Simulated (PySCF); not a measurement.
Gas-phase reaction: BrF + CF₂ ⇌ CF₃Br

Computed with PySCF and rigid-rotor harmonic-oscillator thermochemistry at 1 bar. † marks an energy on the PBE0/def2-TZVP geometry and frequencies; other levels use their own. CCSD(T) freezes the core. All species are closed-shell singlets. Br: all electrons, no relativistic terms. CCSD(T) isn't extrapolated to the basis-set limit.

| level | ΔH°(298 K), kJ |
|---|---|
| CCSD(T)/def2-SVP† | -420 |
| CCSD(T)/def2-TZVPP† | ___ |
| M06-2X/def2-TZVP† | -417 |
| PBE/def2-SVP | -440 |
| PBE0/def2-QZVP† | -417 |
| PBE0/def2-TZVP | ___ |
| r2SCAN/def2-TZVP† | -427 |
| LDA/def2-TZVP† | -472 |
| ωB97M-V/def2-TZVP† | ___ |
| ωB97X-V/def2-TZVP† | ___ |

Fill in the missing entries.


- CCSD(T)/def2-TZVPP†, ΔH°(298 K), kJ: -400
- PBE0/def2-TZVP, ΔH°(298 K), kJ: -422
- ωB97M-V/def2-TZVP†, ΔH°(298 K), kJ: -399
- ωB97X-V/def2-TZVP†, ΔH°(298 K), kJ: -407
